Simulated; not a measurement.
Fr72+, 15 electrons, occupied as [Ne] 3s2 3p3.

Calculated with a radial shooting solver on a logarithmic mesh with Libxc functionals: Dirac Kohn-Sham, LB94 model potential, spin-unpolarised, spherical densities, finite nucleus; open shells fill j = l - 1/2 first; Fermi nuclear charge, rms radius 5.6951 fm.

Energy parts (hartree):
part                   energy
kinetic            22256.1029
electron-nucleus  -41353.5750
Hartree             1500.9930
(The LB94 potential has no energy functional, so no total or exchange-correlation energy is given.)

Orbitals (lengths in bohr, moments of r in powers of bohr):
1s1/2: occ. 2; eigenvalue (hartree) -3965.496; <r^4> 2.608e-07; <r> 0.01478; small-component weight 1.12e-01
2s1/2: occ. 2; eigenvalue (hartree) -911.7905; <r^4> 0.00003456; <r> 0.06079; small-component weight 2.66e-02
2p1/2: occ. 2; eigenvalue (hartree) -889.8112; <r^4> 0.00001990; <r> 0.04948; small-component weight 2.67e-02
2p3/2: occ. 4; eigenvalue (hartree) -779.9268; <r^4> 0.00003399; <r> 0.05875; small-component weight 2.32e-02
3s1/2: occ. 2; eigenvalue (hartree) -366.7632; <r^4> 0.0009617; <r> 0.1490; small-component weight 1.04e-02
3p1/2: occ. 2; eigenvalue (hartree) -358.7126; <r^4> 0.0007872; <r> 0.1389; small-component weight 1.04e-02
3p3/2: occ. 1; eigenvalue (hartree) -329.1388; <r^4> 0.001117; <r> 0.1530; small-component weight 9.40e-03

The highest occupied level is 3p3/2 at -8956.3 eV. Summed over all electrons, <r^2> = 0.1556 bohr^2, which gives a Langevin (diamagnetic) susceptibility term of -0.123 x 10^-6 cm^3/mol. The electron density at the nucleus is 4.08e+06 e/bohr^3.

Timing: the run behind this took 0.1 s of wall time on one thread (processor not recorded).
